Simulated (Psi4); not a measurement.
Someone meant to run TPSS/def2-SV(P) (Psi4) on C$_{5}$H$_{7}$ (SMILES [CH]1CC12CC2), doublet, geometry from GFN2-xTB.

The Psi4 input:
```
memory 2 GB

molecule mol {
0 2
C 
C  1 1.422420
C  2 1.480314 1 62.311009
C  1 1.494961 2 139.628497 3 -130.169210
C  1 1.490331 2 140.150417 3 126.834022
H  2 1.067170 1 135.084095 5 -107.926301
H  12 1.083625 2 118.603921 6 126.680783
H  3 1.086389 7 112.840191 2 147.917695
H  4 1.080744 1 117.581023 2 117.559649
H  4 1.080220 9 114.076032 1 145.034969
H  5 1.080292 1 118.019809 2 -118.187749
H  5 1.080489 11 114.034370 1 -144.976765
}

set {
  basis def2-sv(p)
  reference uks
}

energy('tpss')
print_variables()
```

Output, abridged:

```
Traceback (most recent call last):
  File "psi4", line 375, in <module>
  File "<string>", line 15, in <module>
  File "site-packages/psi4/driver/molutil.py", line 288, in geometry

RuntimeError:
Fatal Error: Error finding defined anchor atom 12
The most recent 5 function calls were:

psi::PsiException::PsiException(std::__cxx11::basic_string<char, std::char_traits<char>, std::allocator<char> >, char const*, int)

Printing out the relevant lines from the Psithon --> Python processed input file:
    from psi4.driver.wrapper_database import database, db, DB_RGT, DB_RXN
    from psi4.driver.wrapper_autofrag import auto_fragments
    psi4_io = core.IOManager.shared_object()
    core.set_memory_bytes(2000000000)

--> mol = geometry("""
    0 2
    C
    C  1 1.422420
    C  2 1.480314 1 62.311009
    C  1 1.494961 2 139.628497 3 -130.169210

!----------------------------------------------------------------------------------!
!                                                                                  !
! Fatal Error: Error finding defined anchor atom 12                                !
! The most recent 5 function calls were:                                           !
! psi::PsiException::PsiException(std::__cxx11::basic_string<char,                 !
!     std::char_traits<char>, std::allocator<char> >, char const*, int)            !
!                                                                                  !
!----------------------------------------------------------------------------------!
```

Question: Why isn't this the intended calculation, and what should change?

Answer: Row 7 of the Z-matrix refers to an atom that comes later. The program stops before any SCF cycle: `Fatal Error: Error finding defined anchor atom 12`. Mend: refer to earlier atoms only.
```diff
 H  2 1.067170 1 135.084095 5 -107.926301
-H  12 1.083625 2 118.603921 6 126.680783
+H  3 1.083625 2 118.603921 6 126.680783
 H  3 1.086389 7 112.840191 2 147.917695
```
The mended run converges to -194.48734 Eh.
